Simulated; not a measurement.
`F[SiH]([SiH3])O[SiH3]` → SiH₄ + `F[Si]O[SiH3]` at 600 K and 1 bar (silylene formation by 1,1-elimination).

Gas-phase electronic energies from the program, PBE0-D4/def2-TZVP geometries. CCSD(T)/CBS is the MP2 limit (def2-TZVPP, def2-QZVPP) plus CCSD(T) − MP2 in def2-TZVPP, frozen cores. This one scheme is used for every species. Each species was taken in one conformer, which may not be the lowest.

| species | CCSD(T)/CBS energy (Eh) | H − E (kJ/mol) | S (J/(mol·K)) |
| --- | --- | --- | --- |
| `F[SiH]([SiH3])O[SiH3]` | -1046.55730 | 253.6 | 527.8 |
| SiH₄ | -291.46306 | 108.7 | 242.3 |
| `F[Si]O[SiH3]` | -755.04483 | 134.2 | 412.8 |

H − E and S are ideal-gas, rigid-rotor, harmonic terms from PBE0-D4/def2-TZVP, for one conformer and one mirror image of each species. 1 Eh = 2625.50 kJ/mol, R = 8.31446 J/(mol·K).

Task: By hand: ΔE, ΔH, ΔS and ΔG.

Result: ΔE = (-291.46306) + (-755.04483) − (-1046.55730) = 0.04941 Eh = 129.7 kJ/mol. Δ(H − E) = 108.7 + 134.2 − 253.6 = -10.7, so ΔH = 119.0 kJ/mol. ΔS = 242.3 + 412.8 − 527.8 = 127.3 J/(mol·K). ΔG = 119.0 − 600 × (127.3)/1000 = 42.6 kJ/mol.

Task: By hand: the equilibrium constant, and the temperature at which ΔG would vanish if ΔH and ΔS stayed fixed.

Result: log₁₀ K = −ΔG/(RT ln 10) = -3.7. ΔG = 0 at ΔH/ΔS = 935 K.

The number of gas molecules changes by +1, which sets the sign of ΔS. A doubt of 5 kJ/mol in ΔE shifts log₁₀ K by 0.4 here. Other conformers and mirror images would add mixing entropy, several J/(mol·K) or more a flexible species. Modes under 60 cm⁻¹, often nearly free rotors, make the harmonic entropy too high. These are equilibria of isolated gas molecules and say nothing of rates. Largest T1 diagnostic: 0.014 (customary marks: 0.02 for closed shells, 0.045 for open ones).

Wall-clock times of runs on species here (5 to 12 atoms): PBE0-D4/def2-TZVPP single point (3 runs), 0.45 to 4.3 s each; MP2/def2-QZVPP single point (2 runs), 23 to 30 s each; CCSD(T)/def2-TZVPP single point (3 runs), 1 s to 4.6 min each; PBE0-D4/def2-TZVP vibrational analysis (3 runs), 9 s to 3.5 min each. They ran on 2 to 4 threads of Arm Neoverse V1 (where recorded). Some hosts were shared with other jobs. The program was a development build.
